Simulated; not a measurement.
Two structures of CH3BCl2O, closed shell, reached by relaxing down either side of one saddle point (PBE0-D4/def2-TZVP). Energies are electronic, without zero-point energy. Basis: def2-TZVPP and def2-QZVPP; cores frozen in the correlated methods. Extrapolation: Hartree–Fock as exp(−7.88 √X), correlation as X^−2.97. First:

| atom | x (Å) | y (Å) | z (Å) |
| --- | --- | --- | --- |
| B1 | 0.1332 | -1.1322 | 0.5977 |
| Cl2 | 0.9922 | -1.7602 | -0.8060 |
| O3 | -0.3340 | 0.1145 | 0.6485 |
| C4 | -0.1905 | 1.0518 | -0.4079 |
| H5 | 0.8642 | 1.2362 | -0.6193 |
| Cl6 | -0.1213 | -2.1737 | 1.9818 |
| H7 | -0.6656 | 1.9747 | -0.0803 |
| H8 | -0.6782 | 0.6889 | -1.3143 |

Second:

| atom | x (Å) | y (Å) | z (Å) |
| --- | --- | --- | --- |
| B1 | -0.5538 | -0.2656 | 0.7884 |
| Cl2 | 2.6238 | -0.6959 | -1.4525 |
| O3 | -1.6865 | 0.3786 | 1.0083 |
| C4 | -0.8725 | 0.8157 | -0.2002 |
| H5 | 2.0054 | -1.1256 | -0.4131 |
| Cl6 | 0.3546 | -1.5441 | 1.5015 |
| H7 | -0.4891 | 1.8257 | -0.0958 |
| H8 | -1.3818 | 0.6112 | -1.1366 |

**Question.** Which bonds change from the first to the second?

**Answer.** CH₃BCl₂O ([CH3][O][B]([Cl])[Cl]) → CH₂BClO ([Cl][B]1[CH2][O]1) + HCl; bonds formed: B1–C4, Cl2–H5; bonds broken: B1–Cl2, C4–H5.

**Question.** Give the saddle point's structure and its height above each. (To be estimated.)

**Answer.** Computed: 3.556 eV above the first and 0.989 eV above the second (CCSD(T) at an estimated basis limit (MP2 extrapolated from triple and quadruple zeta, plus CCSD(T) − MP2 in triple zeta)).
B1  (-0.103, -0.591, 0.491)
Cl2  (1.413, -1.357, -0.949)
O3  (-1.299, -0.351, -0.080)
C4  (-0.414, 0.801, -0.207)
H5  (0.968, -0.031, -0.524)
Cl6  (0.355, -1.191, 2.057)
H7  (-0.661, 1.626, 0.458)
H8  (-0.259, 1.093, -1.245)
(Å)

T1 diagnostic: at most 0.014.

Labels in which every atom is bracketed show which atoms are joined, not bond orders.

For scale, one of the runs: CCSD(T)/def2-TZVPP, 219 basis functions, launched by `dft run in.yaml --threads 4 --pin off --events-out ev --progress --plain --max-ram 9574MiB`. Hardware: 4 CPU threads of an Arm Neoverse V2, shared host. Wall time 80 s; peak host memory 3.3 GiB.
